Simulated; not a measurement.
P+, 14 electrons, occupied as [Ne] 3s2 3p1 4p1 (not the ground configuration). All-electron calculation, non-relativistic Kohn-Sham, PBE, spin-polarised, spherical densities, point nucleus; open shells are filled with parallel spins first. Program: a radial shooting solver on a logarithmic mesh with Libxc functionals.

Unscreened Slater integrals over Kohn-Sham orbitals (hartree). They are taken over the spin-up orbitals.

integral       value
F0(4p,4p)    0.16253
F2(4p,4p)   0.088958
F0(4p,3p)    0.20638
F2(4p,3p)   0.048428
G0(4p,3p)   0.012699
G2(4p,3p)   0.015372
F0(4p,3s)    0.20920
G1(4p,3s)   0.017728
F0(4p,2p)    0.22672
F2(4p,2p)   0.014612
G0(4p,2p)  0.0056693
G2(4p,2p)  0.0057599
F0(3p,3p)    0.45448
F2(3p,3p)    0.23247
F0(3p,3s)    0.48118
G1(3p,3s)    0.32083
F0(3p,2p)    0.61599
F2(3p,2p)    0.10344
G0(3p,2p)   0.042369
G2(3p,2p)   0.041698
F0(3s,3s)    0.51346
F0(3s,2p)    0.67973
G1(3s,2p)   0.050545
F0(2p,2p)     1.8950
F2(2p,2p)    0.87354

Derived for the open shells (J is the average intra-shell exchange parameter used in DFT+U). 3p: J = F2/5 = 0.04649 hartree. 4p: J = F2/5 = 0.01779 hartree.

Cost: the calculation behind this took 0.11 s of wall time on one thread (processor not recorded).
